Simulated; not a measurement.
Calculated with an electronic-structure code (gas phase, PBE0-D4/def2-TZVP geometries, no zero-point term in ΔE). CBS: MP2 limit from def2 TZ/QZ plus the TZ coupled-cluster correction, frozen cores. DFT in def2-TZVPP. B3LYP here is the variant with VWN-RPA as its local correlation; programs differ in this. HSE06 is defined as in plane-wave codes. One conformer a species, not always the lowest.

Consider the redistribution: `NC[SiH2][SiH2]Cl` + `BN=C` → `B[SiH2]CN` + `C=N[SiH2]Cl`.

| level | ΔE (kJ/mol) | difference from CCSD(T)/CBS |
| --- | --- | --- |
| LDA (SPW92) | 134.9 | 43.7 |
| PBE-D4 | 121.8 | 30.6 |
| revPBE-D4 | 114.8 | 23.6 |
| BLYP-D4 | 112.5 | 21.3 |
| r2SCAN-D4 | 108.8 | 17.6 |
| B97M-V | 102.1 | 10.9 |
| PBE0-D4 | 110.5 | 19.3 |
| r2SCANh-D4 | 106.2 | 15.0 |
| r2SCAN0-D4 | 102.4 | 11.2 |
| HSE06-D4 | 111.1 | 19.9 |
| BHLYP-D4 | 93.2 | 2.0 |
| ωB97X-V | 92.6 | 1.4 |
| B2PLYP | 97.1 | 5.9 |
| PBE | 121.1 | 29.9 |
| revPBE | 116.7 | 25.5 |
| BLYP | 112.3 | 21.1 |
| PBE0 | 109.7 | 18.5 |
| B3LYP | 104.8 | 13.6 |
| r2SCANh | 105.7 | 14.5 |
| r2SCAN0 | 101.8 | 10.6 |
| HSE06 | 110.2 | 19.0 |
| BHLYP | 91.2 | 0.0 |
| CAM-B3LYP | 99.8 | 8.6 |
| LC-ωPBE | 100.1 | 8.9 |
| RPA@PBE/def2-TZVPP | 85.3 | -5.9 |
| HF/def2-SVP | 84.1 | -7.1 |
| MP2/def2-SVP | 110.6 | 19.4 |
| CCSD/def2-SVP | 109.0 | 17.8 |
| CCSD(T)/def2-SVP | 113.2 | 22.0 |
| HF/def2-TZVPP | 66.6 | -24.6 |
| MP2/def2-TZVPP | 89.2 | -2.0 |
| SCS-MP2/def2-TZVPP | 84.1 | -7.1 |
| CCSD/def2-TZVPP | 86.9 | -4.3 |
| CCSD(T)/def2-TZVPP | 91.1 | -0.1 |
| HF/def2-QZVPP | 65.7 | -25.5 |
| MP2/def2-QZVPP | 89.0 | -2.2 |
| SCS-MP2/def2-QZVPP | 83.9 | -7.3 |
| HF/CBS(def2) | 65.6 | -25.6 |
| MP2/CBS(def2) | 89.4 | -1.8 |
| CCSD/CBS(def2) | 87.1 | -4.1 |
| CCSD(T)/CBS | 91.2 | 0 |

Largest T1 diagnostic among the species: 0.016.

In def2-TZVPP, CCSD(T) changes the Hartree–Fock value by +24.5 kJ/mol (the triples alone add +4.1 kJ/mol) and MP2 changes it by +22.6 kJ/mol. At CCSD(T), def2-SVP lies +22.0 kJ/mol from the extrapolated value and def2-TZVPP −0.1 kJ/mol.

CCSD(T)/CBS has its own doubt, a few kJ/mol and more with outer-core shells, so smaller differences from it don't rank the levels.

Wall-clock times of runs on species here (7 to 13 atoms): revPBE-D4/def2-TZVPP single point (4 runs), 1 to 3.2 s each; PBE-D4/def2-TZVPP single point (4 runs), 1.2 to 4 s each; PBE0-D4/def2-TZVPP single point (4 runs), 1.2 to 4.1 s each; r2SCAN0-D4/def2-TZVPP single point (4 runs), 2.4 to 7 s each; MP2/def2-QZVPP single point (4 runs), 7.5 to 35 s each; PBE0-D4/def2-TZVP vibrational analysis (4 runs), 40 s to 3.7 min each. They ran on 2 to 4 threads of Arm Neoverse V1 or Intel Xeon at 2.6 GHz (where recorded). Some hosts were shared with other jobs. The program was a development build.
